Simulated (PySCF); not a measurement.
Species: 4-ethyl-1,3-dioxolan-2-one, C₅H₈O₃.
Atom-mapped SMILES: `[CH3:1][CH2:2][C@@H:3]1[CH2:4][O:5][C:6](=[O:7])[O:8]1` (hydrogens: H9, H10, H11 on C1; H12, H13 on C2; H14 on C3; H15, H16 on C4)

The same species was optimised twice, with GFN2-xTB and with PBE0-D3(BJ)/def2-SVP (PySCF), and the same property calculations (PySCF, gas phase) were run on both structures.

| coordinate | GFN2-xTB | PBE0-D3(BJ)/def2-SVP | change |
| --- | --- | --- | --- |
| C3–C4 (Å) | 1.545 | 1.532 | -0.013 |
| C2–C3 (Å) | 1.529 | 1.518 | -0.011 |
| C6–O8 (Å) | 1.340 | 1.348 | +0.008 |
| C1–C2 (Å) | 1.524 | 1.518 | -0.006 |
| C3–O8 (Å) | 1.422 | 1.426 | +0.004 |
| O5–C6 (Å) | 1.346 | 1.349 | +0.003 |
| C4–O5 (Å) | 1.413 | 1.413 | 0.000 |
| C6=O7 (Å) | 1.185 | 1.186 | +0.001 |
| C1–C2–C3 (°) | 111.3 | 113.3 | +2.0 |
| O5–C6–O8 (°) | 111.1 | 109.8 | -1.3 |
| C4–C3–O8 (°) | 102.9 | 101.7 | -1.2 |
| C3–C4–O5 (°) | 104.2 | 103.1 | -1.1 |
| C3–O8–C6 (°) | 111.0 | 110.2 | -0.8 |
| O5–C6–O7 (°) | 124.4 | 125.1 | +0.7 |
| O7–C6–O8 (°) | 124.5 | 125.2 | +0.7 |
| C2–C3–C4 (°) | 113.5 | 114.0 | +0.5 |
| C1–C2–C3–C4 (°) | 179 | 173 | -6 |

Rotational constants: A = 4112, B = 1515, C = 1202 MHz (GFN2-xTB) against A = 3806, B = 1609, C = 1273 MHz (PBE0-D3(BJ)/def2-SVP). Point groups within 0.08 Å: C1 and C1.

On the GFN2-xTB structure: isotropic polarisability (au) 67.5 [PBE0/def2-SVPD]; HOMO (eV) -8.66 [PBE0/def2-SVPD]; LUMO (eV) 0.32 [PBE0/def2-SVPD]; dipole (D) 5.66 [PBE0/def2-SVPD]; HOMO (eV) -8.54 [PBE0/pcSseg-1]; LUMO (eV) 0.97 [PBE0/pcSseg-1]; dipole (D) 5.68 [PBE0/pcSseg-1]; GIAO shielding of C1 (ppm) 173.7 [PBE0/pcSseg-1]; GIAO shielding of C2 (ppm) 151.1 [PBE0/pcSseg-1]; GIAO shielding of C3 (ppm) 107.8 [PBE0/pcSseg-1]; GIAO shielding of C4 (ppm) 115.4 [PBE0/pcSseg-1]; GIAO shielding of O5 (ppm) 188.9 [PBE0/pcSseg-1]; GIAO shielding of C6 (ppm) 28.0 [PBE0/pcSseg-1]; GIAO shielding of O7 (ppm) 37.5 [PBE0/pcSseg-1]; GIAO shielding of O8 (ppm) 172.6 [PBE0/pcSseg-1].

**Question.** What do these properties become on the PBE0-D3(BJ)/def2-SVP structure?

**Answer.** 
```json
{"property": "isotropic polarisability (au)", "level": "PBE0/def2-SVPD", "on GFN2-xTB": "67.5", "on PBE0-D3(BJ)/def2-SVP": "67.9", "change": "+0.4"}
{"property": "HOMO (eV)", "level": "PBE0/def2-SVPD", "on GFN2-xTB": "-8.66", "on PBE0-D3(BJ)/def2-SVP": "-8.69", "change": "-0.03"}
{"property": "LUMO (eV)", "level": "PBE0/def2-SVPD", "on GFN2-xTB": "0.32", "on PBE0-D3(BJ)/def2-SVP": "0.30", "change": "-0.02"}
{"property": "dipole (D)", "level": "PBE0/def2-SVPD", "on GFN2-xTB": "5.66", "on PBE0-D3(BJ)/def2-SVP": "5.52", "change": "-0.14"}
{"property": "energy, GFN2-xTB geometry as zero (kcal/mol)", "level": "PBE0/def2-SVPD", "on GFN2-xTB": "0.0", "on PBE0-D3(BJ)/def2-SVP": "-0.6", "change": "-0.6"}
{"property": "HOMO (eV)", "level": "PBE0/pcSseg-1", "on GFN2-xTB": "-8.54", "on PBE0-D3(BJ)/def2-SVP": "-8.58", "change": "-0.04"}
{"property": "LUMO (eV)", "level": "PBE0/pcSseg-1", "on GFN2-xTB": "0.97", "on PBE0-D3(BJ)/def2-SVP": "0.90", "change": "-0.07"}
{"property": "dipole (D)", "level": "PBE0/pcSseg-1", "on GFN2-xTB": "5.68", "on PBE0-D3(BJ)/def2-SVP": "5.54", "change": "-0.14"}
{"property": "energy, GFN2-xTB geometry as zero (kcal/mol)", "level": "PBE0/pcSseg-1", "on GFN2-xTB": "0.0", "on PBE0-D3(BJ)/def2-SVP": "-0.7", "change": "-0.7"}
{"property": "GIAO shielding of C1 (ppm)", "level": "PBE0/pcSseg-1", "on GFN2-xTB": "173.7", "on PBE0-D3(BJ)/def2-SVP": "172.9", "change": "-0.8"}
{"property": "GIAO shielding of C2 (ppm)", "level": "PBE0/pcSseg-1", "on GFN2-xTB": "151.1", "on PBE0-D3(BJ)/def2-SVP": "152.6", "change": "+1.5"}
{"property": "GIAO shielding of C3 (ppm)", "level": "PBE0/pcSseg-1", "on GFN2-xTB": "107.8", "on PBE0-D3(BJ)/def2-SVP": "107.9", "change": "+0.1"}
{"property": "GIAO shielding of C4 (ppm)", "level": "PBE0/pcSseg-1", "on GFN2-xTB": "115.4", "on PBE0-D3(BJ)/def2-SVP": "114.9", "change": "-0.5"}
{"property": "GIAO shielding of O5 (ppm)", "level": "PBE0/pcSseg-1", "on GFN2-xTB": "188.9", "on PBE0-D3(BJ)/def2-SVP": "188.2", "change": "-0.7"}
{"property": "GIAO shielding of C6 (ppm)", "level": "PBE0/pcSseg-1", "on GFN2-xTB": "28.0", "on PBE0-D3(BJ)/def2-SVP": "27.8", "change": "-0.2"}
{"property": "GIAO shielding of O7 (ppm)", "level": "PBE0/pcSseg-1", "on GFN2-xTB": "37.5", "on PBE0-D3(BJ)/def2-SVP": "35.0", "change": "-2.5"}
{"property": "GIAO shielding of O8 (ppm)", "level": "PBE0/pcSseg-1", "on GFN2-xTB": "172.6", "on PBE0-D3(BJ)/def2-SVP": "167.0", "change": "-5.6"}
```

The heavy atoms differ by 0.137 Å rms after alignment. Among bonds between heavy atoms C3–C4 changes most (-0.013 Å). Changes are differences of the printed values. Neither structure is proved a minimum here.

Shape of the structure used: `[CH3:1][CH2:2][C@@H:3]1[CH2:4][O:5][C:6](=[O:7])[O:8]1`: C1–C2–C3–C4 173°.

Wall-clock times with 16 atoms in the input: PBE0/pcSseg-1 NMR shielding (2 runs), 22 to 24 s each; PBE0-D3(BJ)/def2-SVP geometry optimisation, 2 min; TDDFT PBE0/def2-SVPD (2 runs), 50 s to 5.3 min each. They ran on one thread (processor not recorded). Each time covers all that its run computed.
